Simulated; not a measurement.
The gradient vanishes at this geometry of Si(Me)(OMe)3.

```xyz
20

C      0.5730    -2.0157    -1.1973
O     -0.5328    -1.4209    -0.5458
Si    -0.4267    -0.0728     0.4467
C     -2.0840     0.0854     1.2765
O      0.0301     1.2676    -0.4604
C     -0.6627     1.7400    -1.5974
O      0.7632    -0.2207     1.6034
C      2.1057     0.2173     1.5171
H      1.1691    -1.2788    -1.7840
H      1.2598    -2.5135    -0.4751
H      0.2006    -2.7893    -1.9010
H     -2.9067     0.0441     0.5352
H     -2.1542     1.0418     1.8313
H     -2.2320    -0.7444     1.9958
H     -0.9130     0.9232    -2.3128
H     -0.0241     2.4768    -2.1284
H     -1.6133     2.2544    -1.3233
H      2.2111     1.1176     0.8735
H      2.7680    -0.5808     1.1098
H      2.4690     0.4684     2.5363
```
Charge 0, spin multiplicity 1.

**Question.** Minimum or saddle, according to PBE/def2-SVP, restricted?

**Answer.** Minimum. Modes (cm⁻¹): 44, 57, 65, 81, 84, 89 (the lowest ones).
